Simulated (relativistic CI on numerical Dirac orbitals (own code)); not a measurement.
**Inner-shell lines of Dy45+**

These numbers are calculated, not measured: Dirac-Coulomb-Breit CI, orbitals from a KLI potential per configuration, a model potential for QED, unscaled Slater integrals (own radial code, finite nucleus).

Configuration list (outside the closed core 2s2 2p6 3s2 3p6): 1s²3d³, 1s3d³4p. Levels of other configurations are missing.

The table holds the strongest lines. The upper levels have an inner-shell vacancy. Auger decay, open to those above the ionisation limit, is not computed, and radiative decays to configurations outside the model are missing too. Absolute energies can be off by a few tenths of a per cent, so close lines can change order. LS names give the leading component, which can be well under half, for lower levels too. Brackets number the levels in order of energy.

| λ (Å) | Upper | Lower | A (s⁻¹) | gA (s⁻¹) |
| --- | --- | --- | --- | --- |
| 0.228166 | 1s3d³4p ²H°11/2 [32] | 1s²3d³ ²H9/2 [5] | 4.52e+14 | 5.43e+15 |
| 0.228149 | 1s3d³4p ²I°13/2 [65] | 1s²3d³ ²H11/2 [12] | 4.41e+14 | 6.17e+15 |
| 0.228146 | 1s3d³4p ²G°9/2 [78] | 1s²3d³ ²F7/2 [15] | 4.45e+14 | 4.45e+15 |
| 0.228146 | 1s3d³4p ⁴G°11/2 [58] | 1s²3d³ ⁴F9/2 [9] | 4.45e+14 | 5.34e+15 |
| 0.228126 | 1s3d³4p ⁴G°11/2 [125] | 1s²3d³ ²G9/2 [17] | 4.54e+14 | 5.45e+15 |
| 0.227845 | 1s3d³4p ⁴G°5/2 [52] | 1s²3d³ ⁴F3/2 [1] | 9.78e+14 | 5.87e+15 |
| 0.227839 | 1s3d³4p ²D°5/2 [102] | 1s²3d³ ⁴P3/2 [3] | 7.78e+14 | 4.67e+15 |
| 0.227838 | 1s3d³4p ⁴G°7/2 [90] | 1s²3d³ ⁴F5/2 [2] | 9.00e+14 | 7.20e+15 |
| 0.227836 | 1s3d³4p ²H°9/2 [110] | 1s²3d³ ²G7/2 [4] | 7.07e+14 | 7.07e+15 |
| 0.227834 | 1s3d³4p ²G°7/2 [111] | 1s²3d³ ²G7/2 [4] | 6.11e+14 | 4.89e+15 |
| 0.227834 | 1s3d³4p ⁴F°5/2 [92] | 1s²3d³ ⁴F5/2 [2] | 8.76e+14 | 5.26e+15 |
| 0.227833 | 1s3d³4p ²D°5/2 [132] | 1s²3d³ ⁴P5/2 [7] | 8.95e+14 | 5.37e+15 |
| 0.227833 | 1s3d³4p ⁴D°7/2 [133] | 1s²3d³ ⁴P5/2 [7] | 1.01e+15 | 8.08e+15 |
| 0.227833 | 1s3d³4p ²H°11/2 [114] | 1s²3d³ ²H9/2 [5] | 9.55e+14 | 1.15e+16 |
| 0.227831 | 1s3d³4p ²H°9/2 [116] | 1s²3d³ ²H9/2 [5] | 5.37e+14 | 5.37e+15 |
| 0.227829 | 1s3d³4p ²H°11/2 [174] | 1s²3d³ ²H11/2 [12] | 9.05e+14 | 1.09e+16 |
| 0.227828 | 1s3d³4p ²G°7/2 [118] | 1s²3d³ ²H9/2 [5] | 7.13e+14 | 5.71e+15 |
| 0.227827 | 1s3d³4p ²F°7/2 [192] | 1s²3d³ ²F5/2 [14] | 5.73e+14 | 4.58e+15 |
| 0.227827 | 1s3d³4p ⁴G°11/2 [156] | 1s²3d³ ⁴F9/2 [9] | 9.61e+14 | 1.15e+16 |
| 0.227826 | 1s3d³4p ⁴G°9/2 [149] | 1s²3d³ ⁴F7/2 [8] | 9.25e+14 | 9.25e+15 |
| 0.227825 | 1s3d³4p ⁴F°7/2 [151] | 1s²3d³ ⁴F7/2 [8] | 8.98e+14 | 7.19e+15 |
| 0.227823 | 1s3d³4p ⁴F°9/2 [157] | 1s²3d³ ⁴F9/2 [9] | 8.50e+14 | 8.50e+15 |
| 0.22782 | 1s3d³4p ²G°9/2 [198] | 1s²3d³ ²F7/2 [15] | 9.47e+14 | 9.47e+15 |
| 0.227819 | 1s3d³4p ²I°13/2 [179] | 1s²3d³ ²H11/2 [12] | 9.22e+14 | 1.29e+16 |
| 0.227819 | 1s3d³4p ²G°9/2 [180] | 1s²3d³ ²H11/2 [12] | 7.85e+14 | 7.85e+15 |
| 0.227817 | 1s3d³4p ²G°7/2 [160] | 1s²3d³ ⁴F9/2 [9] | 6.01e+14 | 4.81e+15 |
| 0.227815 | 1s3d³4p ²H°11/2 [213] | 1s²3d³ ²G9/2 [17] | 9.82e+14 | 1.18e+16 |
| 0.227814 | 1s3d³4p ²G°7/2 [200] | 1s²3d³ ²F7/2 [15] | 5.44e+14 | 4.35e+15 |
| 0.227814 | 1s3d³4p ²F°5/2 [208] | 1s²3d³ ²D3/2 [16] | 9.37e+14 | 5.62e+15 |
| 0.227813 | 1s3d³4p ²F°5/2 [222] | 1s²3d³ ²D3/2 [18] | 8.95e+14 | 5.37e+15 |
| 0.227811 | 1s3d³4p ²G°9/2 [215] | 1s²3d³ ²G9/2 [17] | 9.61e+14 | 9.61e+15 |
| 0.227811 | 1s3d³4p ²F°7/2 [229] | 1s²3d³ ²D5/2 [19] | 1.02e+15 | 8.13e+15 |
| 0.227811 | 1s3d³4p ²D°5/2 [201] | 1s²3d³ ²F7/2 [15] | 7.37e+14 | 4.42e+15 |
| 0.227805 | 1s3d³4p ²D°5/2 [230] | 1s²3d³ ²D5/2 [19] | 8.39e+14 | 5.04e+15 |
| 0.227803 | 1s3d³4p ²F°7/2 [217] | 1s²3d³ ²G9/2 [17] | 8.57e+14 | 6.86e+15 |

Run time: the run behind this took 0.16 s of wall time on one thread (processor not recorded).
